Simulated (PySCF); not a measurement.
**Po⁺: ionisation energy**

Po⁺ [Xe] 4f14 5d10 6s2 6p3 (4S) → Po²⁺ [Xe] 4f14 5d10 6s2 6p2 (3P), as a difference of total energies. Computed with PySCF 2.14 in aug-cc-pVQZ-PP with one added diffuse shell each of s, p, d, f, g type with ECP60MDF (8s8p6d4f3g, 117 functions), with scalar relativity through the core potential. Correlated levels: valence: 5s2 5p6 5d10 frozen. The calculations carry no spin-orbit coupling.

```tsv
method	ionisation energy (eV)
UHF	17.467
LDA	18.038
PBE	17.830
PBE0	17.933
r2SCAN	18.068
B2PLYP	17.796
wB97M-V	17.792
CAM-B3LYP	17.887
MP2 (valence)	17.861
SCS-MP2 (valence)	17.747
```

Problem. How much does correlation contribute at MP2 (valence)?

Solution. 17.861 − (17.467) = 0.394 eV, measured against UHF.

Spin-orbit coupling is strong in these open shells (close to jj coupling). The scalar numbers leave it out and a first-order estimate fails, so it can dominate the gap to the real levels.

Errors of the correlated levels include the incompleteness of this basis and the frozen core.

For comparison: 19.3 ± 1.7 eV (semi-empirical (NIST evaluation); NIST Atomic Spectra Database, ionization energies).
